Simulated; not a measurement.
`[CH3][Al]([SiH3])[Br]` + `CC1(F)C=C1` → `[CH3][AlH][Br]` + `CC1(F)C=C1[SiH3]`  (formal exchange of groups at the Al–Si bond)

Program: an electronic-structure code. Geometries: PBE0-D4/def2-TZVP. ΔE: electronic, gas phase. CCSD(T)/CBS is the MP2 limit (def2-TZVPP, def2-QZVPP) plus CCSD(T) − MP2 in def2-TZVPP, frozen cores. Functionals use def2-TZVPP. B3LYP here is the variant with VWN-RPA as its local correlation; programs differ in this. For Br outer-core shells are correlated without core-valence functions, which leaves a few kJ/mol of doubt a bond. Scalar relativity is left out up to krypton.

| level | ΔE (kcal/mol) | difference from CCSD(T)/CBS |
| --- | --- | --- |
| B3LYP-D4 | -3.8 | -0.5 |
| B2PLYP | -4.1 | -0.8 |
| PBE0 | -0.9 | 2.4 |
| B3LYP | -3.3 | 0.0 |
| HF/def2-TZVPP | -5.5 | -2.2 |
| MP2/def2-TZVPP | -5.5 | -2.2 |
| SCS-MP2/def2-TZVPP | -5.7 | -2.4 |
| CCSD/def2-TZVPP | -3.5 | -0.2 |
| SCS-MP2/def2-QZVPP | -5.7 | -2.4 |
| HF/CBS(def2) | -5.7 | -2.4 |
| CCSD(T)/CBS | -3.3 | 0 |

Largest T1 diagnostic among the species: 0.011.

CCSD(T)/CBS has its own doubt, a few kJ/mol and more with outer-core shells, so smaller differences from it don't rank the levels.

Wall times of runs on species here: CCSD(T)/def2-TZVPP single point (4 runs), 3.7 s to 7.9 min each. They ran on 2 to 4 threads of various AMD EPYC, Arm Neoverse and Intel Xeon processors, plus one NVIDIA H100 GPU for one of the runs. Shared hosts and GPUs; development build.
